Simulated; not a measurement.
Reactions of `OC(F)(F)[SiH2]Cl`.

Computed with an electronic-structure code on PBE0-D4/def2-TZVP structures; ΔE is electronic, products minus reactants. CCSD(T)/CBS is the MP2 limit (def2-TZVPP, def2-QZVPP) plus CCSD(T) − MP2 in def2-TZVPP, frozen cores. This one scheme is used for every species, atoms too. DFT in def2-TZVPP. B3LYP here is the variant with VWN-RPA as its local correlation; programs differ in this. No spin–orbit coupling; open shells (•) take unrestricted orbitals. Spin–orbit coupling would lower the free atoms: a little for C, Cl, F, O, Si. def2 core potentials past Kr. For I outer-core shells are correlated without core-valence functions, so the limit isn't a true one: a few kJ/mol of doubt a bond, and 10 to 20 or more in all where bonds break to atoms. Each species was taken in one conformer, which may not be the lowest.

| reaction | CCSD(T)/CBS(def2) (kJ/mol) |
| --- | --- |
| `OC(F)(F)[SiH2]Cl` + `C=CCI` → `Cl[SiH2]CI` + `C=CC(O)(F)F` | -43 |
| `OC(F)(F)[SiH2]Cl` + H–F → `FC(F)(F)[SiH2]Cl` + H₂O | 12 |
| `OC(F)(F)[SiH2]Cl` → C• + Cl• + 2 F• + 3 H• + O• + Si• | 3223 |
| `OC(F)(F)[SiH2]Cl` + `CBN[SiH3]` → `CB[SiH2]Cl` + `OC(F)(F)N[SiH3]` | 145 |
| `OC(F)(F)[SiH2]Cl` + `[CH3][AlH][NH][AlH2]` → `[CH3][AlH][NH][SiH2]Cl` + `O[C](F)(F)[AlH2]` | ? |
| `OC(F)(F)[SiH2]Cl` + `CCN` → `CCN[SiH2]Cl` + `OC(F)F` | -104 |
| `OC(F)(F)[SiH2]Cl` + `O[SiH](O)S` → `O[SiH](O)S[SiH2]Cl` + `OC(F)F` | ? |

Fill in the missing values. (An estimate is asked.)

Computed: `OC(F)(F)[SiH2]Cl` + `[CH3][AlH][NH][AlH2]` → `[CH3][AlH][NH][SiH2]Cl` + `O[C](F)(F)[AlH2]`: +23.0 kJ/mol; `OC(F)(F)[SiH2]Cl` + `O[SiH](O)S` → `O[SiH](O)S[SiH2]Cl` + `OC(F)F`: -105.8 kJ/mol.

Largest T1 diagnostic: 0.013, for `O[C](F)(F)[AlH2]`.

Wall-clock times of runs on species here (2 to 13 atoms): CCSD(T)/def2-QZVPP single point (3 runs), 0.75 to 39 s each on 2 threads, plus one NVIDIA H100 GPU for one of the runs; PBE0-D4/def2-TZVP vibrational analysis (12 runs), 0.8 s to 3.6 min each on 2 to 4 threads, plus one NVIDIA H100 GPU for one of the runs. They ran on various AMD EPYC, Arm Neoverse and Intel Xeon processors (where recorded). Some hosts and some GPUs were shared, so the times are rough. The program was a development build.
